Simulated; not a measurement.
A geometry optimisation was started from the structure below. BH3(HNMe2) (intended: bonds 3 B–H, 1 B–N, 6 C–H, 2 C–N, 1 H–N), torsions set: B1-N6-C5-H8 = 0 deg, B1-N6-C7-H12 = -60 deg.

```xyz
14

B      1.2699     0.2892     0.8138
H      1.8628    -0.7161     1.0671
H      1.7767     0.9177    -0.0635
H      1.0498     0.9429     1.7870
C     -0.1013    -1.1356    -0.8383
N     -0.2054    -0.1852     0.2597
C     -1.0306     0.9584    -0.1054
H      0.9419    -1.3542    -1.0867
H     -0.6013    -2.0582    -0.5490
H     -0.6063    -0.7351    -1.7144
H     -0.6193    -0.6505     1.0634
H     -1.2024     1.6231     0.7467
H     -1.9873     0.5923    -0.4738
H     -0.5470     1.5114    -0.9069
```
Charge 0, spin multiplicity 1.

Problem. Describe the outcome of relaxing it with PBE0/def2-TZVP, restricted.

Solution. After 14 energy evaluations the energy has fallen by 4.79 kcal/mol and the intended bonds are there. The end point (Cs): minimum. The set torsions now read 57, -57°.

Final geometry:
```xyz
14

B      1.2860     0.3853     0.7011
H      1.9674    -0.5826     0.9711
H      1.6821     0.9887    -0.2767
H      1.0871     1.1069     1.6571
C     -0.0723    -1.1539    -0.8329
N     -0.1700    -0.2032     0.2822
C     -1.1274     0.8714    -0.0108
H      0.6106    -1.9537    -0.5535
H     -1.0526    -1.5638    -1.0897
H      0.3438    -0.6267    -1.6909
H     -0.5050    -0.7088     1.0978
H     -1.2005     1.5229     0.8578
H     -2.1102     0.4663    -0.2656
H     -0.7388     1.4513    -0.8474
```

Bonds are judged by distance (1.2 times the sum of covalent radii, 1.32 for bridging hydrogen, 1.5 where pieces are held stiffly; atoms across a flat four-ring of two O, N, S or halogen bridges, and doubly bridged s-block atoms, are not joined).

The first relaxation and Hessian took about 10 core-minutes (a rough figure).
